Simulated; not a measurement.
Results of a calculation; reference values are marked as such.
Dynamic dipole polarisability and lines of the technetium ion Tc25+, [Ar]. Code: a radial shooting solver on a logarithmic mesh with Libxc functionals. Model: scalar-relativistic Kohn-Sham, exchange-only LDA, spin-unpolarised, spherical densities, finite nucleus; Fermi nuclear charge, rms radius of each element as measured or else 0.836 A^(1/3) + 0.57 fm. Time-dependent linear response with the Hartree and adiabatic exchange-only LDA kernel, continuum included through the Sternheimer equations, no spin-orbit coupling, so fine structure and intercombination lines are absent. Lines are the poles of the dipole polarisability below minus the highest occupied eigenvalue, found on a grid refined at the orbital gaps; the lowest seven at most are given, and weak or close lines can be missed. The first line takes the name of the lowest orbital gap if no other gap lies below it; otherwise a line is named after a gap within 0.6 % of it, if that gap stands alone.

photon energy (eV),alpha (bohr^3)
0,0.04043
65.566,0.04641
152.99,0.1806
240.41,-0.02818
327.83,-0.005425
415.25,0.001528
502.67,0.006325
590.09,0.01555
677.51,0.02737
764.93,-0.06497
852.35,-0.005360
939.77,0.01472
1027.2,-0.02040
1114.6,-0.002683
1202.0,-0.004001
1289.5,-0.003199

Lines (eV, oscillator strength): 170.71 (7.263 nm, 3p-3d), f = 1.35; 623.13 (1.990 nm, 3p-4s), f = 0.309; 715.11 (1.734 nm, 3p-4d), f = 1.88; 759.80 (1.632 nm, 3s-4p), f = 0.497; 907.68 (1.366 nm, 3p-5s), f = 0.0714; 952.07 (1.302 nm, 3p-5d), f = 0.583; 1024.3 (1.210 nm, 3s-5p), f = 0.143. Higher lines, where found, are left out when the end of the mesh affects them. Those listed give 96 % of the static polarisability (sum of f/w^2). Orbital energy gaps for comparison: 3p-3d 135.44 eV; 3p-4s 621.45 eV; 3p-4d 713.10 eV; 3s-4p 758.27 eV; 3p-5s 906.88 eV.

Time and hardware: the calculation behind this took 1.4 s (wall time) on one thread (processor not recorded).
